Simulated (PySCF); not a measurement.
The multiplicity was assumed; other spin states weren't computed.

Excitations are Tamm–Dancoff values on a coarser integration grid. The basis has no diffuse functions, so Rydberg states are missing or too high.

Z-matrix (Å, degrees):
```
Cu
C 1 2.0210
C 2 1.3868 1 69.98
H 3 1.0973 2 120.80 1 99.25
H 2 1.0973 3 120.79 4 -161.64
H 3 1.0973 4 115.99 2 -162.42
H 2 1.0973 5 116.07 3 -162.67
N 1 2.0260 2 107.26 5 62.90
H 8 1.0239 1 111.71 2 2.15
H 8 1.0246 9 105.39 1 -124.55
H 8 1.0246 9 105.34 10 -111.28
N 1 2.0274 2 146.37 5 -117.39
H 12 1.0239 1 117.32 2 172.12
H 12 1.0246 13 105.58 1 124.49
H 12 1.0248 13 105.55 14 110.80
```
Charge +1, spin multiplicity 1.

Problem. Predict the S1 excitation (TDA), HOMO, T1 excitation (TDA), charge on the central atom (meta-Löwdin) and charge on the central atom (Mulliken) from PBE-D3(BJ)/def2-TZVP // r2SCAN-D4/def2-SVP (PySCF).

Solution. 
* **S1 excitation (TDA)**: 4.87 eV
* **HOMO**: -10.18 eV
* **T1 excitation (TDA)**: 4.26 eV
* **charge on the central atom (meta-Löwdin)**: 0.73 e
* **charge on the central atom (Mulliken)**: 0.11 e
